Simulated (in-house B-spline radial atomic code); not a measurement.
# Ionising Fr42+ with different functionals

Computed with an all-electron radial atomic-structure program (B-spline basis): four-component Dirac-Coulomb Hamiltonian, Fermi nucleus of rms radius 5.6951 fm, spin-restricted, spherical fractional occupations for the functionals. The ionisation energy is the difference of two self-consistent energies, [Kr] 4d9 → [Kr] 4d8, without Breit or QED terms; ε is the level of the shell that loses the electron (mean over j). The electron is taken from both j subshells in proportion to 2j + 1, so the result is a j average, not the step between ground levels.

| method | rung | ΔSCF (eV) | -ε(4d) (eV) |
| --- | --- | --- | --- |
| PBE | GGA | 2203.2 | 2170.2 |
| BLYP | GGA | ? | ? |
| RPBE | GGA | ? | ? |
| PW91 | GGA | 2203.5 | 2170.4 |

Question: What does BLYP give?

Answer: ΔSCF 2202.8 eV, and -ε(4d) = 2169.7 eV.

Question: What does RPBE give?

Answer: ΔSCF 2203.3 eV, and -ε(4d) = 2170.2 eV.

Question: How do they compare with the NIST value?

Answer: NIST lists 2182 eV ± 4 (tabulated theory, ground level to ground level). Errors run from +20.8 to +21.5 eV. The correlated functionals all miss on the same side by more than they spread, so the cause is common to them (Breit-QED terms, spin polarisation, the choice among j levels, multiplet and fine-structure energies, or a listed next ion that isn't the cheapest removal here) and closeness doesn't rank the functionals.

Cost: 4 timed runs behind this took 0.83 to 1.7 s of wall time each, on one thread (processor not recorded).
